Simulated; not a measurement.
The input:
Input:
```yaml
crystal:
  periodic: [false, false, false]
  atoms:
    - {symbol: C, position_ang: [1.18220412, -0.18704546, 0.00761715]}
    - {symbol: N, position_ang: [-0.13698691, 0.02812507, 0.44949271]}
    - {symbol: C, position_ang: [-1.19713933, 0.18377426, -0.35550450]}
    - {symbol: H, position_ang: [1.53745989, 0.64718989, -0.61480816]}
    - {symbol: H, position_ang: [1.83221410, -0.29239572, 0.87664903]}
    - {symbol: H, position_ang: [1.25623146, -1.08844880, -0.61795110]}
    - {symbol: H, position_ang: [-1.93125172, -0.61564286, -0.33659213]}
    - {symbol: H, position_ang: [-1.64613406, 1.17204923, -0.36642255]}
basis:
  gaussian:
    orbitals: cc-pVDZ
hamiltonian:
  xc: pbe
magnetization: {spin_polarized: true, initial_magnetization: 2}
```

### Question
Estimate the total energy that the program with PBE/cc-pVDZ returns for this input.

### Answer
-133.667091 Ha

### Question
Give the <S^2> at the level PBE/cc-pVDZ.

### Answer
2.003

### Question
What is the computed number of basis functions (PBE/cc-pVDZ)?

### Answer
67
